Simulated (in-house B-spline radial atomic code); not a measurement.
Whole-atom quantities along the 95-electron series, configuration [Rn] 5f9. Computed with a radial B-spline atomic code at the basis-set limit: non-relativistic Hartree-Fock, average of the configuration, point nuclei.

For ions that NIST doesn't list, the configuration is carried over from the isoelectronic series.

This level leaves out relativity, spin-orbit splitting included, which matters for heavy ions.

```
  ion    Z  E/Z² (Eh)  Σ<r²> (bohr²)  n(0)/Z³ (bohr⁻³)  Lamb diamagnetic shielding (ppm)  repulsion over attraction
Bh12+  107    -3.2045         29.203           0.72547                             14306                    0.14914
Hs13+  108          ?              ?                 ?                                 ?                          ?
Mt14+  109    -3.2252         26.569           0.72593                           14639.3                    0.14748
Ds15+  110    -3.2354         25.407           0.72616                           14805.7                    0.14665
Rg16+  111    -3.2454         24.331           0.72638                           14972.1                    0.14582
Cn17+  112    -3.2553         23.332            0.7266                           15138.5                    0.14499
Fl19+  114    -3.2748         21.534           0.72704                             15471                    0.14333
Mc20+  115          ?              ?                 ?                                 ?                          ?
Lv21+  116          ?              ?                 ?                                 ?                          ?
Ts22+  117    -3.3031         19.244           0.72767                           15969.3                    0.14086
Og23+  118    -3.3123         18.571           0.72787                           16135.3                    0.14005
```

Fill in the row of Hs13+.

E/Z² (Eh): -3.2149; Σ<r²> (bohr²): 27.83; n(0)/Z³ (bohr⁻³): 0.7257; Lamb diamagnetic shielding (ppm): 14472.7; repulsion over attraction: 0.14831.

Fill in the row of Mc20+.

E/Z² (Eh): -3.2844; Σ<r²> (bohr²): 20.722; n(0)/Z³ (bohr⁻³): 0.72725; Lamb diamagnetic shielding (ppm): 15637.1; repulsion over attraction: 0.14251.

Fill in the row of Lv21+.

E/Z² (Eh): -3.2938; Σ<r²> (bohr²): 19.96; n(0)/Z³ (bohr⁻³): 0.72746; Lamb diamagnetic shielding (ppm): 15803.2; repulsion over attraction: 0.14168.

With what power of Z does the column «Σ<r²> (bohr²)» change over this range?

A fit of the logarithm of its size against log Z from Z = 107 to 118 has slope -4.61. Unscreened non-relativistic hydrogenic orbitals would give -2.

Cost: 11 timed runs behind this needed 0.09 to 0.22 s of wall time each (median 0.14 s), on one thread (processor not recorded).
